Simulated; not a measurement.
Results of a calculation; reference values are marked as such.
Q: Orbital eigenvalues (eV) of the berkelium ion Bk+, [Rn] 5f9 7s1, of relativity; Dirac values are averaged over j with weights 2j + 1. Spin-unpolarised spherical Kohn-Sham, LDA (Slater exchange, Perdew-Wang correlation), point nucleus unless stated (finite: rms radius 5.8153 fm), a radial shooting solver on a logarithmic mesh with Libxc functionals. A level marked "c x" has the speed of light scaled by that factor and shares open shells by 2j + 1; other Dirac levels either fill j = l - 1/2 first or share by 2j + 1.

| shell | non-rel. |
|---|---|
| 4p | -1166.3 |
| 4d | -903.91 |
| 4f | -537.94 |
| 5s | -287.11 |
| 5p | -230.96 |
| 5d | -131.74 |
| 6s | -43.252 |
| 6p | -28.072 |
| 5f | -17.196 |
| 6d (empty) | -8.0224 |
| 7s | -7.9490 |
| 7p (empty) | -5.3506 |

Give the values at the level "Dirac, low j first".

A: 
shell       Dirac, low j first  change of magnitude (%)
4p                     -1311.0                   +12.41
4d                     -893.46                    -1.16
4f                     -493.62                    -8.24
5s                     -389.97                   +35.83
5p                     -265.10                   +14.78
5d                     -126.98                    -3.61
6s                     -60.858                   +40.70
6p                     -31.710                   +12.96
5f                     -9.9456                   -42.16
6d (empty)             -6.8408                   -14.73
7s                     -9.5433                   +20.06
7p (empty)             -5.3487                    -0.04

Time and hardware: of two timed runs behind this, the shorter needed 0.15 s of wall time and the longer 0.24 s, on one thread of Arm Neoverse V2. The hosts were shared with other jobs.
